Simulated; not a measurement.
Values are calculated unless marked as measured or tabulated.
All-electron atom: Sc3+ in [Ar] (the NIST ground configuration). Level of theory: scalar-relativistic Kohn-Sham, BLYP, spin-polarised, spherical densities, finite nucleus; Fermi nuclear charge, rms radius 3.5459 fm (a radial shooting solver on a logarithmic mesh with Libxc functionals).

Normalised radial functions P(r) = r R(r), r in bohr:

r,2s,2p,3d
0.008042,0.3822,0.0180,0.0000
0.009067,0.4207,0.0226,0.0000
0.01022,0.4616,0.0283,0.0001
0.01153,0.5049,0.0353,0.0001
0.013,0.5500,0.0441,0.0001
0.01477,0.5995,0.0557,0.0002
0.01665,0.6465,0.0692,0.0002
0.01878,0.6929,0.0859,0.0003
0.02117,0.7375,0.1063,0.0005
0.02387,0.7784,0.1311,0.0007
0.02691,0.8138,0.1612,0.0009
0.03059,0.8425,0.2002,0.0013
0.03449,0.8579,0.2442,0.0018
0.03889,0.8589,0.2964,0.0026
0.04384,0.8418,0.3579,0.0035
0.04943,0.8030,0.4297,0.0049
0.05618,0.7333,0.5183,0.0069
0.06335,0.6381,0.6133,0.0094
0.07142,0.5110,0.7196,0.0128
0.08053,0.3507,0.8367,0.0174
0.0908,0.1573,0.9629,0.0234
0.1024,-0.0666,1.0956,0.0313
0.1164,-0.3334,1.2400,0.0423
0.1312,-0.6010,1.3727,0.0558
0.1479,-0.8737,1.4963,0.0728
0.1668,-1.1376,1.6034,0.0942
0.188,-1.3763,1.6860,0.1207
0.212,-1.5732,1.7361,0.1529
0.241,-1.7197,1.7462,0.1944
0.2717,-1.7850,1.7099,0.2403
0.3063,-1.7741,1.6280,0.2931
0.3454,-1.6879,1.5027,0.3525
0.3894,-1.5351,1.3403,0.4176
0.4426,-1.3165,1.1379,0.4917
0.499,-1.0815,0.9345,0.5630
0.5626,-0.8410,0.7326,0.6332
0.6344,-0.6164,0.5457,0.6990
0.7153,-0.4236,0.3843,0.7568
0.8064,-0.2712,0.2543,0.8018
0.9166,-0.1545,0.1515,0.8307
1.033,-0.0833,0.0859,0.8367
1.165,-0.0407,0.0446,0.8210
1.314,-0.0179,0.0210,0.7839
1.481,-0.0069,0.0089,0.7272
1.67,-0.0024,0.0033,0.6542
1.898,-0.0006,0.0010,0.5632
2.14,-0.0002,0.0003,0.4712
2.413,0.0000,0.0001,0.3784
2.721,0.0000,0.0000,0.2895
3.068,0.0000,0.0000,0.2086
3.459,0.0000,0.0000,0.1399
3.931,0.0000,0.0000,0.0838
4.432,0.0000,0.0000,0.0474
4.997,0.0000,0.0000,0.0244

2s: eigenvalue -507.53 eV, 1 radial node at r = 0.0989 bohr, <r> = 0.344 bohr, 90 % of the charge inside 0.535 bohr. 2p: eigenvalue -421.61 eV, 0 radial nodes, <r> = 0.308 bohr, 90 % of the charge inside 0.507 bohr. 3d (empty): eigenvalue -32.293 eV, 0 radial nodes, <r> = 1.37 bohr, 90 % of the charge inside 2.27 bohr.

Cost: the calculation behind this took 0.21 s on one thread (processor not recorded).
